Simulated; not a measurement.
Born–Oppenheimer molecular dynamics of BCl$_{2}$H$_{4}$N (8 atoms, charge 0, multiplicity 1). It starts at the highest image of a converged band. Of that band: Neighbouring images differ by up to 1.5 eV, so the band resolves the path poorly. A vibrational analysis at the climbing image gives one clearly imaginary mode, 1852i cm⁻¹: a first-order saddle point.

Computed with RHF/def2-SVP.

- ensemble: NVE (velocity Verlet)
- time step: 0.5 fs
- steps asked: 200
- starting velocities drawn for: 300 K
- seed: 7438

First frame:

```xyz
8
Properties=species:S:1:pos:R:3
B -0.095 0.279 0.245
N -0.073 0.111 1.778
H -0.842 -0.389 2.186
H 0.809 -0.138 2.187
Cl 1.509 0.017 -0.556
Cl -1.574 -0.401 -0.550
H -0.281 1.646 0.249
H -0.244 1.330 1.191
```

Task: What does the run give?

Result: All steps were run.

| Item | Value |
| --- | --- |
| steps done | 200 |
| time covered | 100 fs |
| mean temperature over the second half | 1449 K |
| spread of the potential energy over the second half | 26.3 meV per atom |
| mean potential energy of the second half above the start | -111.6 meV per atom |

The conserved energy stayed within 1.3 meV per atom of its start (net change -0.43 meV per atom), so the integration is sound. The kinetic energy rose, since the run started high on the potential surface and went downhill. A run of 0.1 ps of so small a system gives no equilibrium averages. The orbitals stay closed-shell, which can raise the energy where a bond breaks towards radicals; this wasn't checked here.

Task: What happens to the structure?

Result: Between its relaxed ends the band would form B1–H7, N2–H8 and break H7–H8. These pairs go: B1–H7 1.38 → 1.11 Å, N2–H8 1.36 → 1.05 Å, H7–H8 0.99 → 2.69 Å. In the last frame they stand as after the step (other bonds may differ from the relaxed reactants and products). Also parted: B1–H8 1.42 → 2.34 Å. It ends as one piece, BCl2H4N. Pairs count as bonded within 1.25 times the sum of covalent radii (0.12 Å more for H–H). The details hang on the random start.

Task: How do temperature and energy run in time?

Result: 
```
time (fs)  T (K)  potential energy less start (eV)  conserved less start (meV/atom)
        0    300                             0.000                             0.00
        3    108                             0.152                             0.31
        6    153                             0.117                             0.28
        9    573                            -0.210                             0.24
       12   1532                            -0.954                             0.24
       15   2573                            -1.769                            -0.78
       18   1843                            -1.196                             0.15
       21   2416                            -1.649                            -0.98
       24   1885                            -1.233                            -0.41
       27   1609                            -1.015                             0.05
       30   1809                            -1.176                            -0.67
       33   1573                            -0.991                            -0.53
       36    723                            -0.325                             0.38
       39    988                            -0.538                            -0.66
       42   1328                            -0.800                            -0.37
       45   1418                            -0.867                             0.03
       48   1342                            -0.810                            -0.34
       51   1689                            -1.081                            -0.43
       54   1476                            -0.913                            -0.15
       57   1115                            -0.633                            -0.10
       60   1166                            -0.670                             0.19
       63   1389                            -0.848                            -0.42
       66   1209                            -0.707                            -0.26
       69   1135                            -0.645                             0.32
       72   1637                            -1.040                            -0.41
       75   1607                            -1.015                            -0.25
       78   1454                            -0.892                             0.28
       81   1746                            -1.127                            -0.64
       84   1133                            -0.645                             0.14
       87   1342                            -0.809                            -0.14
       90   2070                            -1.381                            -1.00
       93   1603                            -1.009                             0.20
       96   1602                            -1.018                            -0.94
       99   1503                            -0.943                            -1.25
```

Run time: 3.8 min on 1 thread of Arm Neoverse V2, on a shared host, peak memory 0.15 GiB.
